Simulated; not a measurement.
The gradient vanishes at this geometry of [TiOF]+ (point group C∞v).

```xyz
3

Ti     0.0000     0.0000     0.0743
O      0.0000     0.0000     1.6801
F      0.0000     0.0000    -1.7544
```
Charge +1, spin multiplicity 1.

### Question
Minimum or saddle, according to PBE-D3(BJ)/def2-TZVP, restricted?

### Answer
Saddle of order 2, 343i, 343i cm⁻¹. Modes (cm⁻¹): 343i, 343i, 689, 1056. The lowest imaginary mode moves mainly O2, F3, Ti1. Stepping along it and relaxing lowers the energy by 39.1 kcal/mol: the bonds are kept, in a shape that is bent, 107° (that point against this one: F–Ti 1.73 against 1.83 Å; sorted bond angles differing by up to 73°), and the point group is then Cs (minimum). The finite-difference Hessian keeps the D3 coordination weights fixed.
